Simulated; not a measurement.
Reaction (ligand exchange at the Si–C bond): `CC(=O)[SiH3]` + `O[CH2][AlH][Cl]` → `[SiH3]O[CH2][AlH][Cl]` + `CC=O`

Program: an electronic-structure code. Geometries: PBE0-D4/def2-TZVP. ΔE: electronic, gas phase. CBS: MP2 limit from def2 TZ/QZ plus the TZ coupled-cluster correction, frozen cores. This one scheme is used for every species. DFT in def2-TZVPP. Each species was taken in one conformer, which may not be the lowest.

Task: Is it downhill or uphill in electronic energy at CCSD(T)/CBS, and by how much? (An estimate is asked.)

Result: The calculation gave: Downhill: ΔE = -28.5 kcal/mol.

Task: What do these levels give: PBE-D4, PBE, r2SCAN, PBE0, HF/CBS(def2), CCSD/CBS(def2)? (An estimate is asked.)

Result: Computed: PBE-D4 -25.0, PBE -24.5, r2SCAN -28.2, PBE0 -26.5, HF/CBS(def2) -30.9, CCSD/CBS(def2) -28.8 kcal/mol.

Largest T1 diagnostic among the species: 0.015.

From PBE to PBE0 (25 % exact exchange), in def2-TZVPP and without D4, ΔE moves by −2.0 kcal/mol. The D4 term adds −0.9 kcal/mol with B3LYP and −0.5 kcal/mol with PBE0; it sums over pairs of atoms, weighted by their polarisabilities, and B3LYP, whose exchange is more repulsive, gets the larger term.

B3LYP here is the variant with VWN-RPA as its local correlation; programs differ in this.

Wall-clock times of runs on species here (7 to 11 atoms): PBE-D4/def2-TZVPP single point (4 runs), 0.8 to 2.5 s each; PBE0-D4/def2-TZVP vibrational analysis (3 runs), 21 to 94 s each. They ran on 2 to 4 threads of various Arm Neoverse and Intel Xeon processors. The hosts were shared, and the program was a development build.
